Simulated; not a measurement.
Computed with an electronic-structure code on PBE0-D4/def2-TZVP structures; ΔE is electronic, products minus reactants. CCSD(T)/CBS adds triple-zeta CCSD(T) − MP2 to the extrapolated MP2 energy (def2 sets, frozen cores). DFT in def2-TZVPP. B3LYP here is the variant with VWN-RPA as its local correlation; programs differ in this. For Ga outer-core shells are correlated without core-valence functions, which leaves a few kJ/mol of doubt a bond. Scalar relativity is left out up to krypton. One conformer a species, not always the lowest.

`[CH3][AlH][O][GaH2]` → `[OH][GaH][CH2][AlH2]`  (isomerisation)

Task: Is it downhill or uphill in electronic energy at CCSD(T)/CBS, and by how much? (Best estimate.)

Result: Computed: Uphill: ΔE = +32.6 kcal/mol.

Task: What do these levels give: r2SCAN-D4, PBE0-D4, B3LYP-D4, ωB97M-V, B2PLYP, PBE, B3LYP, HF/def2-TZVPP, MP2/def2-TZVPP, CCSD/def2-TZVPP, CCSD(T)/def2-TZVPP, HF/CBS(def2)? (An estimate is asked.)

Result: Computed: r2SCAN-D4 34.6, PBE0-D4 32.5, B3LYP-D4 35.4, ωB97M-V 34.5, B2PLYP 35.8, PBE 32.0, B3LYP 36.1, HF/def2-TZVPP 38.9, MP2/def2-TZVPP 33.9, CCSD/def2-TZVPP 34.6, CCSD(T)/def2-TZVPP 33.8, HF/CBS(def2) 39.4 kcal/mol.

Largest T1 diagnostic among the species: 0.014.

In def2-TZVPP, CCSD(T) changes the Hartree–Fock value by −5.1 kcal/mol (the triples alone add −0.8 kcal/mol) and MP2 changes it by −5.0 kcal/mol. From PBE to PBE0 (25 % exact exchange), in def2-TZVPP and without D4, ΔE moves by +0.9 kcal/mol.

Wall-clock times of runs on species here (10 atoms): B97M-V/def2-TZVPP single point, 2.6 s; B3LYP-D4/def2-TZVPP single point (2 runs), 1.8 to 7.5 s each; PBE0-D4/def2-TZVP vibrational analysis, 54 s; CCSD(T)/def2-TZVPP single point (2 runs), 40 s to 3.2 min each. They ran on 4 threads of AMD EPYC 9R45 or Arm Neoverse N1. The hosts were shared, so the times are rough. The program was a development build.
